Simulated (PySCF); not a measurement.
Quadrupole couplings in (H2In-mu-CCH)2

Geometry (Å), atoms numbered from 1 in this order:
```xyz
12

In    1.234   -0.887   -0.612
H     1.599   -0.434   -2.224
H     1.811   -2.065    0.491
C     1.113    1.086    0.582
C     1.861    1.952    1.027
In   -1.214    0.869    0.628
H    -1.795    2.043   -0.476
H    -1.585    0.424    2.242
C    -1.093   -1.107   -0.559
C    -1.840   -1.962   -1.029
H     2.516    2.713    1.420
H    -2.493   -2.715   -1.438
```

Level of theory for the field gradients with picture change: PBE0/pcSseg-1 (x2c-TZVPall-2c with s functions decontracted on In), two-component X2C with spin–orbit coupling (screened-nuclear two-electron part), gas phase, finite nuclei, PBE0-D3(BJ)/def2-SVP geometry (PySCF integrals, density fitting).

Quadrupole moments (barn): 115In 0.77.

(1) Give Vzz, the asymmetry η and eQq/h.

(2) What do the heavy atoms' gradients become without picture change?

## Answers

(1) 
```csv
nucleus,atoms,Vzz (au),η,eQq/h (MHz)
115In,In1/In6,-4.432,0.42,-801.8
```

(2) 
| atoms | with picture change | without |
| --- | --- | --- |
| In1/In6 | -4.432 | -4.902 |

Vzz in au. Without picture change the untransformed operator acts on decoupled orbitals, whose amplitude near the nucleus is too large.

The PySCF run behind this (12 atoms in its input) took 7.5 min of wall time on one thread of Arm Neoverse V1, with a peak memory of 1.8 GiB. The host was shared with other jobs.
